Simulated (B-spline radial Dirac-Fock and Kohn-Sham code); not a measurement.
## Relativistic shifts of the levels of Cf⁷⁺

System: californium as Cf⁷⁺, configuration [Rn] 5f5.

Both columns are ΔSCF binding energies of the configuration average from a radial finite-basis atomic code: non-relativistic Hartree-Fock with a point nucleus, and Dirac-Fock with a finite nucleus and the Coulomb interaction alone, averaged over the two j levels with weights 2j+1.

```csv
shell,Hartree-Fock (eV),Dirac-Fock (eV),shift (eV),shift (%)
1s,115305.0,135975.9,+20670.94,+17.93
2s,20500.0,26273.3,+5773.27,+28.16
2p,19852.9,21853.5,+2000.55,+10.08
3s,5421.1,6920.3,+1499.19,+27.65
3p,5101.2,5677.6,+576.42,+11.30
3d,4509.7,4475.4,-34.31,-0.76
4s,1533.4,1950.6,+417.20,+27.21
4p,1381.2,1534.4,+153.18,+11.09
4d,1098.4,1083.3,-15.14,-1.38
4f,703.1,650.6,-52.50,-7.47
5s,436.7,543.1,+106.49,+24.39
5p,372.3,405.7,+33.38,+8.96
5d,256.5,247.6,-8.88,-3.46
5f,123.9,111.3,-12.62,-10.19
6s,138.4,162.8,+24.41,+17.64
6p,114.4,120.6,+6.28,+5.49
```

Relativity binds 1s, 2s, 2p, 3s, 3p, 4s, 4p, 5s, 5p, 6s, 6p more strongly, among those listed most of all 2s in relative terms, and 3d, 4d, 4f, 5d, 5f more weakly, because the contracted s and p shells screen the nucleus better.

Values without a named source are computed, but for edge energies of neutral atoms, which are taken from tables.
